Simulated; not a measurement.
All-electron atom: U V in [Rn] 6f2 (not the ground configuration). All-electron calculation, Dirac Kohn-Sham, BLYP, spin-unpolarised, spherical densities, finite nucleus; open shells are shared between the two j in proportion to 2j + 1; Fermi nuclear charge, rms radius 5.8571 fm. Program: a radial shooting solver on a logarithmic mesh with Libxc functionals.

Normalised radial functions P(r) = r R(r) (large component), r in bohr:

r            5d5/2
0.0006383   0.0000
0.0008721   0.0000
0.001201    0.0000
0.001641    0.0001
0.002259    0.0002
0.003087    0.0004
0.004217    0.0009
0.005807    0.0022
0.007934    0.0050
0.01093     0.0118
0.01493     0.0260
0.02056     0.0560
0.02808     0.1115
0.03867     0.2073
0.05283     0.3367
0.07276     0.4619
0.0994      0.4668
0.1369      0.2124
0.187      -0.2766
0.2555     -0.6718
0.3518     -0.4869
0.4806      0.3074
0.6619      1.0957
0.9043      1.1954
1.245       0.7219
1.701       0.2565
2.343       0.0463
3.201       0.0039
4.408       0.0001
6.022       0.0000
8.293       0.0000
11.33       0.0000

5d5/2: eigenvalue -151.15 eV, 2 radial nodes at r = 0.158, 0.432 bohr, <r> = 0.883 bohr, 90 % of the charge inside 1.28 bohr.

The run behind this took 0.16 s on one thread (processor not recorded).
